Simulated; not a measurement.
Results of a calculation; reference values are marked as such.
Initial-state core-level shifts of the mendelevium ion Md+ when its valence configuration changes from [Rn] 5f13 7s1. Code: a radial shooting solver on a logarithmic mesh with Libxc functionals. Model: Dirac Kohn-Sham, BLYP, spin-unpolarised, spherical densities, point nucleus; open shells fill j = l - 1/2 first. Shifts are changes of the shell-averaged eigenvalues in eV (positive: less bound).

valence                1s       2p       3s       3d
5f12 7s2           -6.480   -6.789   -7.108   -7.103
5f12 7s1 7p1       -7.646   -7.947   -8.262   -8.257
5f12 6d1 7s1       -5.122   -5.358   -5.704   -5.693
5f11 6d1 7s2      -11.984  -12.577  -13.319  -13.299
5f11 6d1 7s1 7p1  -13.098  -13.684  -14.425  -14.406
5f12 6d2           -3.988   -4.161   -4.526   -4.510
5f13 6d1           +0.876   +0.931   +0.912   +0.917
5f12.5 6d0.5 7s1   -2.535   -2.648   -2.810   -2.805
5f10 6d2 7p2      -19.794  -20.692  -21.932  -21.895

Time and hardware: 10 timed runs behind this took 0.23 to 0.27 s of wall time each (median 0.26 s), on one thread of Arm Neoverse V1. The hosts were shared, so the times are rough.
